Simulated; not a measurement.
WCp2(SH)2 (C₁₀H₁₂S₂W), relaxed as a triplet with UKS PBE-D4/def2-SVP, starting from the PBE-D4/def2-SVP geometry of the neutral singlet. Force threshold 0.03 eV/Å.

In the def2 sets W takes a core potential; there is no spin–orbit coupling. At PBE-D4/def2-SVP a singlet of charge 0 lies 1.05 eV below the triplet, each at its own geometry.

Start:

```xyz
25

W     0.032   -0.116    0.220
C     0.561    1.611   -1.160
C     1.800    0.929   -0.867
C     2.086    1.183    0.519
C     1.037    1.952    1.073
C     0.055    2.205    0.057
H     0.111    1.717   -2.152
H     2.458    0.413   -1.576
H     2.932    0.769    1.077
H     0.940    2.227    2.128
H    -0.848    2.816    0.167
C    -1.707   -0.142   -1.426
C    -2.203   -0.638   -0.188
C    -1.474   -1.853    0.100
C    -0.562   -2.099   -0.983
C    -0.694   -1.038   -1.912
H    -2.036    0.782   -1.916
H    -3.001   -0.202    0.422
H    -1.597   -2.480    0.987
H     0.150   -2.928   -1.046
H    -0.090   -0.904   -2.818
S     1.612   -1.735    1.132
H     1.279   -1.752    2.468
S    -0.834    0.061    2.488
H    -0.007   -0.778    3.204
```

```csv
step,energy (eV),largest force component (eV/Å),SCF passes
1,-34026.6517,4.781,33
2,-34027.5091,0.655,33
3,-34027.7027,0.427,32
4,-34027.7703,0.256,30
5,-34027.8353,0.362,32
6,-34027.8704,0.315,31
7,-34027.9010,0.551,30
8,-34027.9256,0.585,29
9,-34027.9388,0.625,29
10,-34027.9444,0.715,33
11 (rejected),-34027.8430,0.937,33
13,-34027.9995,0.162,28
15 (rejected),-34028.0065,0.589,28
17,-34028.0248,0.110,29
19,-34028.0347,0.267,28
21,-34028.0457,0.234,28
23,-34028.0533,0.204,29
25 (rejected),-34028.0470,0.227,30
27,-34028.0606,0.093,27
29,-34028.0634,0.049,27
31,-34028.0661,0.074,28
33,-34028.0675,0.067,29
35,-34028.0683,0.052,24
37,-34028.0685,0.025,25
```

Force components are those of the run's own axes.

End:

```xyz
25

W     0.2056   -0.2107    0.4499
C     1.0224    1.3202   -1.2489
C     2.1034    0.8320   -0.4414
C     1.9231    1.3409    0.8930
C     0.7079    2.0908    0.9078
C     0.1582    2.0841   -0.4149
H     0.8800    1.1240   -2.3172
H     2.9496    0.2272   -0.7905
H     2.5826    1.1507    1.7474
H     0.2618    2.5765    1.7831
H    -0.7752    2.5700   -0.7226
C    -2.0931   -0.0608   -1.2820
C    -2.1309   -0.6238    0.0504
C    -1.3157   -1.8138    0.0606
C    -0.5996   -1.8103   -1.1867
C    -1.1724   -0.7893   -2.0374
H    -2.6353    0.8382   -1.6031
H    -2.8313   -0.3304    0.8435
H    -1.3111   -2.5992    0.8256
H     0.1168   -2.5790   -1.5010
H    -0.8531   -0.5710   -3.0647
S     1.8445   -1.8975    1.0327
H     1.0950   -2.6483    1.8944
S    -0.6483   -0.2274    2.7227
H     0.5149    0.0072    3.3992
```

By distances, no bond broke or formed. The bond that changes most is W1–C12, from 2.39 to 2.88 Å (atoms count from 1). A close non-bonded pair moves further: H23–H25, from 1.77 to 3.11 Å.

The force fell under the threshold at step 26, but the optimiser went on and released 0.009 eV more. No frequencies were taken in this run, so the end may be a saddle point.

It took 6.1 min on 4 threads of Intel Xeon Platinum 8259CL on a shared host, peak host memory 0.7 GiB.
